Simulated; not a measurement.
The multiplicity was assumed; other spin states weren't computed. def2 core potentials replace the inner electrons of Y.

# CpY(cot) (charge 0, multiplicity 1)

Level of theory: PBE0-D3(BJ)/def2-TZVP // r2SCAN-D4/def2-SVP.

- HOMO: -5.72 eV
- dipole moment: 1.24 D
- LUMO: -0.46 eV
- HOMO–LUMO gap: 5.26 eV
- charge on the central atom (Mulliken): 0.85 e
- total energy: -541.2030 Ha

```xyz
27

Y     -0.0009    -0.0015     0.1258
C      1.2120    -0.0022     2.4593
H      2.3039    -0.0048     2.4766
C      0.3789     1.1504     2.4594
H      0.7189     2.1881     2.4768
C     -0.9747     0.7142     2.4612
H     -1.8565     1.3582     2.4804
C     -0.9782    -0.7079     2.4631
H     -1.8631    -1.3476     2.4841
C      0.3733    -1.1507     2.4613
H      0.7082    -2.1900     2.4807
C      1.8547     0.0011    -1.5943
H      2.9460     0.0018    -1.5100
C      1.3101     1.3131    -1.5934
H      2.0811     2.0853    -1.5081
C     -0.0027     1.8557    -1.5926
H     -0.0035     2.9469    -1.5070
C     -1.3148     1.3111    -1.5927
H     -2.0870     2.0820    -1.5073
C     -1.8574    -0.0018    -1.5938
H     -2.9487    -0.0027    -1.5090
C     -1.3128    -1.3138    -1.5948
H     -2.0839    -2.0860    -1.5109
C      0.0001    -1.8564    -1.5956
H      0.0010    -2.9477    -1.5121
C      1.3121    -1.3118    -1.5955
H      2.0843    -2.0829    -1.5116
```
